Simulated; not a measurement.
Ru3C12O12⁺, that is Ru3(CO)12 D3h with one electron fewer. The state is a doublet with charge 1. Geometry PBE-D4/def2-SVP; atoms count from 1.

```tsv
atom	x (Å)	y (Å)	z (Å)
Ru1	0.276	0.372	-1.586
C2	-1.509	-0.275	-2.021
O3	-2.530	-0.619	-2.431
C4	-0.138	2.002	-2.501
O5	-0.392	2.975	-3.063
C6	0.972	-0.757	-2.966
O7	1.381	-1.430	-3.807
C8	2.086	1.051	-1.300
O9	3.155	1.478	-1.288
Ru10	0.434	-1.577	0.469
C11	1.136	-3.286	-0.006
O12	1.559	-4.319	-0.286
C13	0.237	-2.016	2.314
O14	0.126	-2.281	3.430
C15	-1.384	-2.173	0.060
O16	-2.425	-2.634	-0.114
C17	2.234	-0.874	0.747
O18	3.320	-0.575	0.985
Ru19	-0.686	1.245	0.937
C20	-1.358	3.027	1.052
O21	-1.764	4.102	1.128
C22	1.139	1.874	1.220
O23	2.166	2.320	1.492
C24	-0.932	0.886	2.793
O25	-1.075	0.674	3.917
C26	-2.468	0.566	0.495
O27	-3.561	0.244	0.331
```

In the def2 sets Ru takes a core potential; there is no spin–orbit coupling. Single mean-field runs in def2-TZVP are fitted with def2-universal-jkfit. No other spin state of charge 1 was run.

Question: Estimate the Mulliken populations from the PBE0/def2-TZVP orbitals of the program.

Answer: 
```json
{"atom": "Ru1", "charge (e)": "0.31", "spin (α − β)": "-0.01", "d electrons": "6.65"}
{"atom": "C2", "charge (e)": "-0.02", "spin (α − β)": "0.00", "d electrons": "–"}
{"atom": "O3", "charge (e)": "-0.02", "spin (α − β)": "0.00", "d electrons": "–"}
{"atom": "C4", "charge (e)": "0.05", "spin (α − β)": "-0.01", "d electrons": "–"}
{"atom": "O5", "charge (e)": "-0.04", "spin (α − β)": "-0.01", "d electrons": "–"}
{"atom": "C6", "charge (e)": "0.05", "spin (α − β)": "-0.01", "d electrons": "–"}
{"atom": "O7", "charge (e)": "-0.04", "spin (α − β)": "-0.01", "d electrons": "–"}
{"atom": "C8", "charge (e)": "-0.04", "spin (α − β)": "0.01", "d electrons": "–"}
{"atom": "O9", "charge (e)": "-0.02", "spin (α − β)": "0.00", "d electrons": "–"}
{"atom": "Ru10", "charge (e)": "0.40", "spin (α − β)": "0.42", "d electrons": "6.57"}
{"atom": "C11", "charge (e)": "0.05", "spin (α − β)": "0.02", "d electrons": "–"}
{"atom": "O12", "charge (e)": "-0.02", "spin (α − β)": "0.02", "d electrons": "–"}
{"atom": "C13", "charge (e)": "0.03", "spin (α − β)": "0.02", "d electrons": "–"}
{"atom": "O14", "charge (e)": "-0.02", "spin (α − β)": "0.00", "d electrons": "–"}
{"atom": "C15", "charge (e)": "-0.02", "spin (α − β)": "0.00", "d electrons": "–"}
{"atom": "O16", "charge (e)": "-0.01", "spin (α − β)": "0.02", "d electrons": "–"}
{"atom": "C17", "charge (e)": "-0.01", "spin (α − β)": "0.00", "d electrons": "–"}
{"atom": "O18", "charge (e)": "-0.02", "spin (α − β)": "0.02", "d electrons": "–"}
{"atom": "Ru19", "charge (e)": "0.40", "spin (α − β)": "0.43", "d electrons": "6.57"}
{"atom": "C20", "charge (e)": "0.05", "spin (α − β)": "0.02", "d electrons": "–"}
{"atom": "O21", "charge (e)": "-0.02", "spin (α − β)": "0.02", "d electrons": "–"}
{"atom": "C22", "charge (e)": "-0.01", "spin (α − β)": "0.00", "d electrons": "–"}
{"atom": "O23", "charge (e)": "-0.02", "spin (α − β)": "0.02", "d electrons": "–"}
{"atom": "C24", "charge (e)": "0.03", "spin (α − β)": "0.02", "d electrons": "–"}
{"atom": "O25", "charge (e)": "-0.02", "spin (α − β)": "0.00", "d electrons": "–"}
{"atom": "C26", "charge (e)": "-0.02", "spin (α − β)": "0.00", "d electrons": "–"}
{"atom": "O27", "charge (e)": "-0.01", "spin (α − β)": "0.02", "d electrons": "–"}
```
Mulliken values and Mayer orders depend strongly on the basis.

Question: Where does the spin sit?

Answer: Summed by element: Ru 0.84, C 0.06, O 0.10, of 1 unpaired in all. Largest on single atoms: Ru19 0.43, Ru10 0.42, C20 0.02.

Question: And the Mayer bond orders between bonded heavy atoms (over 0.3)?

Answer: Ru1–C2 0.88 (1.95 Å); Ru1–C4 1.01 (1.91 Å); Ru1–C6 1.01 (1.91 Å); Ru1–C8 0.87 (1.95 Å); Ru1–Ru10 0.49 (2.84 Å); Ru1–Ru19 0.48 (2.84 Å); Ru10–C11 1.04 (1.91 Å); Ru10–C13 1.02 (1.91 Å); Ru10–C15 0.88 (1.96 Å); Ru10–C17 0.89 (1.95 Å); Ru10–Ru19 0.37 (3.07 Å); Ru19–C20 1.04 (1.91 Å); Ru19–C22 0.89 (1.95 Å); Ru19–C24 1.03 (1.91 Å); Ru19–C26 0.88 (1.96 Å); C2–O3 2.32 (1.15 Å); C4–O5 2.31 (1.15 Å); C6–O7 2.31 (1.15 Å); C8–O9 2.33 (1.15 Å); C11–O12 2.34 (1.15 Å); C13–O14 2.33 (1.15 Å); C15–O16 2.33 (1.15 Å); C17–O18 2.33 (1.15 Å); C20–O21 2.34 (1.15 Å); C22–O23 2.33 (1.15 Å); C24–O25 2.33 (1.15 Å); C26–O27 2.33 (1.15 Å).
